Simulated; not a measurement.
Species: the californium ion Cf0.5+. Configuration: [Rn] 5f8.5 7s2 7p1 (fractional occupations, a model configuration).

All-electron calculation, scalar-relativistic Kohn-Sham, PBEsol, spin-unpolarised, spherical densities, point nucleus. Program: a radial shooting solver on a logarithmic mesh with Libxc functionals.

Energy parts (hartree):
| part | energy |
|---|---|
| total | -32937.5278 |
| kinetic | 40004.7049 |
| electron-nucleus | -84513.8779 |
| Hartree | 12093.5703 |
| exchange-correlation | -521.9252 |

Orbitals (lengths in bohr, moments of r in powers of bohr; r(max) is where P^2 peaks; r(90%) holds 90 % of the orbital's charge):
| orbital | occ. | eigenvalue (hartree) | r(max) | r(90%) |
|---|---|---|---|---|
| 1s | 2 | -4990.846 | 0.007186 | 0.0231 |
| 2s | 2 | -956.8847 | 0.04362 | 0.0814 |
| 2p | 6 | -774.6001 | 0.03807 | 0.0809 |
| 3s | 2 | -246.7866 | 0.1241 | 0.197 |
| 3p | 6 | -196.9909 | 0.1286 | 0.210 |
| 3d | 10 | -158.2818 | 0.1055 | 0.198 |
| 4s | 2 | -65.51994 | 0.2754 | 0.413 |
| 4p | 6 | -49.31753 | 0.2979 | 0.453 |
| 4d | 10 | -34.58475 | 0.3004 | 0.479 |
| 4f | 14 | -19.49314 | 0.2576 | 0.485 |
| 5s | 2 | -15.34657 | 0.5627 | 0.829 |
| 5p | 6 | -10.18198 | 0.6293 | 0.946 |
| 5d | 10 | -5.18289 | 0.7030 | 1.12 |
| 6s | 2 | -2.53039 | 1.176 | 1.82 |
| 6p | 6 | -1.29039 | 1.418 | 2.30 |
| 5f | 8.5 | -0.63209 | 0.8615 | 1.76 |
| 7s | 2 | -0.34732 | 2.928 | 4.82 |
| 7p | 1 | -0.16355 | 4.015 | 6.73 |

The highest occupied level is 7p at -4.451 eV. Summed over all electrons, <r^2> = 97.22 bohr^2, which gives a Langevin (diamagnetic) susceptibility term of -77 x 10^-6 cm^3/mol. The density falls to 0.001 e/bohr^3 at r = 5.27 bohr.

The run behind this took 0.23 s on one thread (processor not recorded).
